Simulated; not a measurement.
All-electron atom: Ds in [Rn] 5f14 6d9 7s1 (a chosen configuration; the ground configuration is not known). All-electron calculation, scalar-relativistic Kohn-Sham, revPBE, spin-unpolarised, spherical densities, finite nucleus; Fermi nuclear charge, rms radius 6.05 fm (estimated from 0.836 A^(1/3) + 0.57 fm). Program: a radial shooting solver on a logarithmic mesh with Libxc functionals.

Unscreened Slater integrals over Kohn-Sham orbitals (cm^-1).

F0(6d,6d): 103050
F2(6d,6d): 53185
F4(6d,6d): 35042
F0(6d,7s): 84285
G2(6d,7s): 30803
F0(6d,6p): 122320
F2(6d,6p): 57320
G1(6d,6p): 62712
G3(6d,6p): 39269
F0(6d,5f): 132150
F2(6d,5f): 36863
F4(6d,5f): 17932
G1(6d,5f): 12535
G3(6d,5f): 11081
G5(6d,5f): 8884.2
F0(7s,7s): 74822
F0(7s,6p): 92362
G1(7s,6p): 9752.1
F0(7s,5f): 96468
G3(7s,5f): 3680.4
F0(6p,6p): 160550
F2(6p,6p): 87875
F0(6p,5f): 188380
F2(6p,5f): 76287
G2(6p,5f): 37604
G4(6p,5f): 29776
F0(5f,5f): 263590
F2(5f,5f): 134150
F4(5f,5f): 89334
F6(5f,5f): 66346

Derived for the open shells (J is the average intra-shell exchange parameter used in DFT+U). 6d: Racah B = F2/49 - 5 F4/441 = 688.1 cm^-1, C = 35 F4/441 = 2781 cm^-1, C/B = 4.04, F4/F2 = 0.659, J = (F2 + F4)/14 = 6302 cm^-1.

Run time: the run behind this took 0.27 s of wall time on one thread (processor not recorded).
